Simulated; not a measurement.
Reactions of GaH5O2Si (`[OH][GaH][O][SiH3]`).

Program: an electronic-structure code. Geometries: PBE0-D4/def2-TZVP. ΔE: electronic, gas phase. CCSD(T)/CBS adds triple-zeta CCSD(T) − MP2 to the extrapolated MP2 energy (def2 sets, frozen cores). This one scheme is used for every species, atoms too. For atomizations the MP2-based limit and the directly extrapolated one differ by several kJ/mol either way, and by 10 to 25 for some Ge, Se and Sn compounds, so smaller differences from it don't rank the levels. DFT in def2-TZVPP. Open shells (•) are unrestricted, without spin–orbit coupling. Spin–orbit coupling would lower the free atoms: a little for O, Si; clearly for Ga. def2 core potentials past Kr. Bonds to Ga, In are less sure, by a few kJ/mol each and by 10 to 20 or more in all where they break to atoms, as the def2 sets lack core-valence functions. Scalar relativity is left out up to krypton. Each species was taken in one conformer, which may not be the lowest.

```tsv
reaction	CCSD/CBS(def2) (eV)	r2SCAN-D4 (eV)	CCSD(T)/CBS(def2) (eV)
`[OH][GaH][O][SiH3]` + H₂S → `[OH][GaH][SH]` + `O[SiH3]`	-0.12	-0.16	-0.12
`[OH][GaH][O][SiH3]` → Ga• + 5 H• + 2 O• + Si•	30.23	30.41	30.66
`[OH][GaH][O][SiH3]` + `N=C([SiH3])S` → `N=C([SiH3])S[SiH3]` + `[OH][GaH][OH]`	0.59	0.52	0.54
`[OH][GaH][O][SiH3]` → `[SiH3][O][GaH]`• + `[OH]`•	4.83	4.60	4.95
`[OH][GaH][O][SiH3]` + `[NH2][InH2]` → `[OH][GaH][NH][InH2]` + `O[SiH3]`	0.24	0.30	0.22
```

Largest T1 diagnostic: 0.016, for `[SiH3][O][GaH]`•.

Wall-clock times of runs on species here (2 to 12 atoms): PBE0-D4/def2-TZVPP single point (11 runs), 0.25 to 4.7 s each; PBE0-D4/def2-TZVP vibrational analysis (10 runs), 2.7 s to 3 min each. They ran on 2 to 4 threads of various AMD EPYC, Arm Neoverse and Intel Xeon processors (where recorded). Some hosts were shared with other jobs. The program was a development build.
